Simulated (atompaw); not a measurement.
PBE PAW (atompaw) dataset for Ti (Z = 22), scalar-relativistic all-electron reference.

```
Element                 : titanium
Generator               : atompaw 4.2.0.5
Type                    : PAW
Functional              : PBE
Relativity              : scalar-relativistic
Frozen core             : [Ne]
Valence charge          : 12
Reference configuration : 3s2 3p6 3d2 4s2 4p0
Partial waves           : 3s (bound): rc 1.65 bohr; 4s (bound): rc 1.65 bohr; 3p (bound): rc 1.15 bohr; 4p (bound, empty): rc 1.65 bohr; 3d (bound): rc 1.65 bohr; 3d channel at 0.7 Ry: rc 1.65 bohr
Local potential         : bessel scheme, radius 1.55 bohr
Core correction         : smooth core density matched at 0.95 bohr
Augmentation charge     : gaussian compensation charge, radius 1.30 bohr; PAW radius 1.65 bohr; waves and projectors: modrrkj vanderbiltortho
```

All-electron outer shells of the reference configuration (PBE, scalar-relativistic, ld1.x):

| shell | level (eV) | outermost node (bohr) | outermost maximum (bohr) |
| --- | --- | --- | --- |
| 2s | -536.94 | 0.09 | 0.27 |
| 2p | -444.26 | – | 0.22 |
| 3s | -62.63 | 0.40 | 0.87 |
| 3p | -38.86 | 0.37 | 0.90 |
| 4s | -4.47 | 1.24 | 2.92 |
| 3d | -4.26 | – | 0.98 |
| 4p | -1.47 | 1.39 | 3.80 |

What the tests gave:

```json
{
 "Cutoffs needed": "45 Ry and 80 Ry (the cutoffs (Ry, on a coarse ladder) from which the occupation-weighted sum of valence levels, in a spherical-Bessel basis at the reference potential, stays within 10 and 1 mRy of its value at 400 Ry)",
 "Ghost test": "no extra level below or beside the all-electron valence levels (s, p, d, f tested) (spherical-Bessel basis up to 400 Ry, 20 bohr box)",
 "Lowest eigenvalue of the overlap operator": "0.03 (d channel)",
 "Overlap eigenvalues printed by atompaw (projector basis)": "0.0144, 0.826, 0.838, 6.75, 62.2, 6.32e+03",
 "Share of each valence orbital outside the PAW sphere": "3s 6 %, 4s 96 %, 3p 10 %, 4p 98 %, 3d 37 %"
}
```

Generation and tests took about 3.5 s on one core of a shared server CPU.
